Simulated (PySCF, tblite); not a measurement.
Isomers of C7H10O2S. Calculated harmonic vibrations of the isolated species, GFN2-xTB (tblite), most abundant isotopes, no scaling. The method is semi-empirical: single wavenumbers can be off by several per cent or more. One conformer each.

Electronic energies: PBE0/pcSseg-1 single points on the GFN2-xTB geometries (PySCF, gas phase).

| SMILES | electronic energy, lowest = 0 (kJ/mol) |
| --- | --- |
| C=C(C)[C@@H]1C=CS(=O)(=O)C1 | 229.4 |
| CC(=O)O[C@@]1(C)CCC1=S | 0.0 |
| C=C[C@H]1CC=CS(=O)(=O)C1 | 230.0 |
| O=S1(=O)C=CC[C@H]1C1CC1 | 237.9 |
| C=CCO[C@@H]1CC=C[S@@]1=O | 263.0 |
| C#C[C@@H]1CS(=O)(=O)C[C@@H]1C | 292.4 |

Task: How do GFN2-xTB zero-point energies change the relative energies?

Result: 
```csv
SMILES,ZPE (kJ/mol),of it from modes above 1550 cm⁻¹,electronic (kJ/mol),"with ZPE, lowest = 0 (kJ/mol)",lowest mode (cm⁻¹),rings
CC(=O)O[C@@]1(C)CCC1=S,408.2,192.0,0.0,0.0,12,1
C=C(C)[C@@H]1C=CS(=O)(=O)C1,408.7,203.4,229.4,229.9,58,1
C=C[C@H]1CC=CS(=O)(=O)C1,409.0,201.8,230.0,230.8,52,1
O=S1(=O)C=CC[C@H]1C1CC1,412.5,193.2,237.9,242.1,39,2
C=CCO[C@@H]1CC=C[S@@]1=O,403.7,199.6,263.0,258.5,35,1
C#C[C@@H]1CS(=O)(=O)C[C@@H]1C,409.6,196.5,292.4,293.8,66,1
```

The zero-point energies span 8.8 kJ/mol, from `C=CCO[C@@H]1CC=C[S@@]1=O` to `O=S1(=O)C=CC[C@H]1C1CC1`. The order is unchanged.

Task: And how do the electronic energies of GFN2-xTB itself compare?

Result: `CC(=O)O[C@@]1(C)CCC1=S` 0.0; `C=C(C)[C@@H]1C=CS(=O)(=O)C1` 126.8; `C=C[C@H]1CC=CS(=O)(=O)C1` 144.2; `O=S1(=O)C=CC[C@H]1C1CC1` 116.2; `C=CCO[C@@H]1CC=C[S@@]1=O` 180.7; `C#C[C@@H]1CS(=O)(=O)C[C@@H]1C` 142.9 kJ/mol, lowest = 0. Against the energies above, taken from the same isomer `CC(=O)O[C@@]1(C)CCC1=S`, the largest difference is 149.5 kJ/mol.

Task: What do entropy and thermal enthalpy add at 298.15 K and 1 bar (rigid rotor, harmonic oscillator, one conformer each)?

Result: 
| SMILES | point group | symmetry number | S (J/(mol K)) | H − H(0) (kJ/mol) | ZPE + H − H(0) − TS (kJ/mol) |
| --- | --- | --- | --- | --- | --- |
| C=C(C)[C@@H]1C=CS(=O)(=O)C1 | C1 | 1 | 412.9 | 29.44 | 315.0 |
| C=C[C@H]1CC=CS(=O)(=O)C1 | C1 | 1 | 414.6 | 29.18 | 314.5 |
| O=S1(=O)C=CC[C@H]1C1CC1 | C1 | 1 | 413.7 | 28.32 | 317.4 |
| C=CCO[C@@H]1CC=C[S@@]1=O | C1 | 1 | 441.7 | 31.17 | 303.2 |
| C#C[C@@H]1CS(=O)(=O)C[C@@H]1C | C1 | 1 | 412.2 | 29.75 | 316.4 |

Not tabulated: `CC(=O)O[C@@]1(C)CCC1=S` (lowest mode only 12 cm⁻¹).

Wall-clock times with 20 atoms in the input, where recorded: PBE0/pcSseg-1 NMR shielding in PySCF (6 runs), 46 s to 2.5 min each. They ran on one thread of Arm Neoverse V1 or Intel Xeon at 2.5 GHz (where recorded). The times give a sense of scale. Some hosts were shared, so the times are rough.
